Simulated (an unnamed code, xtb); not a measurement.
One start, two levels: B(Me)3 (intended: SMILES CB(C)C), flat 2D drawing taken as the geometry.

```xyz
13

B     -0.0001     0.0001     0.0000
C     -0.8215     1.1414    -0.7162
H     -1.3882     1.9288    -1.2103
H      0.0469     1.3799    -1.3320
H     -1.6872     0.9037    -0.1024
C     -0.6773    -0.8693     1.1295
H     -1.1453    -1.4702     1.9101
H      0.2466    -1.4321     1.2500
H     -1.6001    -0.3071     1.0089
C      1.4984    -0.2718    -0.4133
H      2.5310    -0.4591    -0.6982
H      1.5559    -1.0739     0.3229
H      1.4409     0.5295    -1.1488
```
Charge 0, spin multiplicity 1.

With GFN2-xTB in xtb the first stationary point (probably a shallow saddle point (45i cm⁻¹; another run reaches a lower structure with the same bonds); Cs) lies 295.0 kcal/mol below the start; after following the imaginary mode down by a further 0.07 kcal/mol, the intended bonds are there; point group C1.

### Question
What does PBE0/def2-TZVP, restricted as run in the unnamed code give from the same start?

### Answer
The same connectivity: the first stationary point (minimum) lies 313.0 kcal/mol below the start; the intended bonds are there; point group C1.
Distances (Å): B1–C2 1.569, B1–C6 1.570, B1–C10 1.569, C2–H3 1.100, C2–H4 1.092, C2–H5 1.094, C6–H7 1.099, C6–H8 1.095, C6–H9 1.092, C10–H11 1.101, C10–H12 1.092, C10–H13 1.094; angles (°): C2–B1–C6 120.3, C2–B1–C10 120.1, C6–B1–C10 119.6, B1–C2–H3 107.2, B1–C2–H4 115.1, B1–C2–H5 112.5, H3–C2–H4 107.0, H3–C2–H5 105.1, H4–C2–H5 109.3, B1–C6–H7 107.8, B1–C6–H8 111.7, B1–C6–H9 115.4, H7–C6–H8 104.8, H7–C6–H9 107.6 (the first ones only). GFN2-xTB: At the first point: The run left the plane of its flat start without a push: numerical noise or an electronic solution of lower symmetry broke it.
PBE0: The run left the plane of its flat start without a push: numerical noise or an electronic solution of lower symmetry broke it. Bonds are judged by distance (1.2 times the sum of covalent radii, 1.32 for bridging hydrogen, 1.5 where pieces are held stiffly; atoms across a flat four-ring of two O, N, S or halogen bridges, and doubly bridged s-block atoms, are not joined).
